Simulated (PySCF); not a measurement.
**`C(/C=C(/C=C)C#N)C=O`, C7H7NO**

Geometry (Å), atoms numbered from 1 in this order:
```xyz
16

C     3.094    0.217   -0.261
C     1.931   -0.203   -0.742
C     0.661   -0.087   -0.036
C     0.681    0.516    1.248
N     0.687    0.997    2.289
C    -0.500   -0.529   -0.549
C    -1.827   -0.399    0.115
C    -2.827    0.359   -0.726
O    -2.652    0.757   -1.840
H     4.006    0.115   -0.824
H     3.175    0.678    0.710
H     1.867   -0.662   -1.720
H    -0.507   -0.980   -1.532
H    -2.264   -1.389    0.293
H    -1.745    0.100    1.085
H    -3.787    0.519   -0.198
```

Method used: PySCF, GIAO B97-2/pcSseg-1 magnetisability, rotational g tensor and spin-rotation constants, non-relativistic, gas phase. Geometry: GFN2-xTB.

Q: Give the nuclear spin-rotation constants along the inertial axes (H = +C I·J) beside the isotropic shieldings.

A: Rotational constants 2.9022, 0.9400, 0.7717 GHz. A star marks the isotopologue with that one atom substituted, in its own axes.
```
atom  isotope  Caa (kHz)  Cbb (kHz)  Ccc (kHz)  mean (kHz)  σ (ppm)
  N5      14N      0.600      0.067      0.172       0.280    -53.7
 H10       1H     -0.047      0.006     -0.088      -0.043     26.1
 H11       1H     -0.203      0.056     -0.082      -0.076     25.7
 H12       1H     -0.250      0.076     -0.084      -0.086     25.3
 H13       1H     -0.241      0.079     -0.085      -0.083     24.9
 H14       1H     -0.266     -0.116      0.029      -0.118     28.4
 H15       1H     -0.234      0.031     -0.089      -0.098     27.8
 H16       1H      0.026      0.019     -0.063      -0.006     21.9
  C1     13C*      0.934      0.416      0.112       0.488     61.0
  C2     13C*      0.924      0.455      0.130       0.503     48.5
  C3     13C*      0.796      0.421      0.139       0.452     64.1
  C4     13C*      1.193      0.046      0.324       0.521     69.1
  C6     13C*      1.064      0.467      0.126       0.552     37.4
  C7     13C*      0.482      0.209      0.147       0.279    134.8
  C8     13C*      1.420      0.404      0.247       0.690    -11.6
  O9     17O*     -1.621     -0.804     -0.291      -0.905   -336.1
```
For the geometry as given, no vibrational averaging.

The PySCF run behind this (16 atoms in its input) took 38 s of wall time on one thread of Arm Neoverse V1, with a peak memory of 0.95 GiB. The host was shared with other jobs, which can slow a run.
